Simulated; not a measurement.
Values are calculated unless marked as measured or tabulated.
Es V, 95 electrons, occupied as [Xe] 4f14 5d10 5f9 6p6 7p2 (not the ground configuration).

Level of theory: scalar-relativistic Kohn-Sham, exchange-only r2SCAN, spin-unpolarised, spherical densities, finite nucleus; meta-GGA in the generalised Kohn-Sham scheme; Fermi nuclear charge, rms radius 5.85 fm (estimated from 0.836 A^(1/3) + 0.57 fm) (a radial shooting solver on a logarithmic mesh with Libxc functionals).

Energy parts (hartree):
| part | energy |
|---|---|
| total | -33783.0089 |
| kinetic | 41063.6652 |
| electron-nucleus | -86537.1153 |
| Hartree | 12221.5748 |
| exchange | -531.1336 |

Orbitals (lengths in bohr, moments of r in powers of bohr):
| orbital | occ. | eigenvalue (hartree) | <r^4> |
|---|---|---|---|
| 1s | 2 | -5115.624 | 1.313e-07 |
| 2s | 2 | -987.8668 | 0.00001729 |
| 2p | 6 | -798.1158 | 0.00001709 |
| 3s | 2 | -257.5372 | 0.0006069 |
| 3p | 6 | -205.5875 | 0.0007705 |
| 3d | 10 | -165.3801 | 0.0006030 |
| 4s | 2 | -70.41206 | 0.01179 |
| 4p | 6 | -53.43952 | 0.01701 |
| 4d | 10 | -38.03326 | 0.02100 |
| 4f | 14 | -22.37869 | 0.02168 |
| 5s | 2 | -17.95111 | 0.1963 |
| 5p | 6 | -12.55361 | 0.3267 |
| 5d | 10 | -7.26452 | 0.6118 |
| 6s | 0 | -4.26879 | 3.949 |
| 6p | 6 | -2.85983 | 8.326 |
| 5f | 9 | -2.35394 | 2.557 |
| 6d | 0 | -1.54421 | 28.67 |
| 7p | 2 | -1.05116 | 174.5 |
| 6f | 0 | -0.66530 | 254.5 |

The highest occupied level is 7p at -28.604 eV. The configuration is held as typed, so some empty levels lie below it. The density falls to 0.001 e/bohr^3 at r = 4.58 bohr.

The calculation behind this needed 0.21 s of wall time on one thread (processor not recorded).
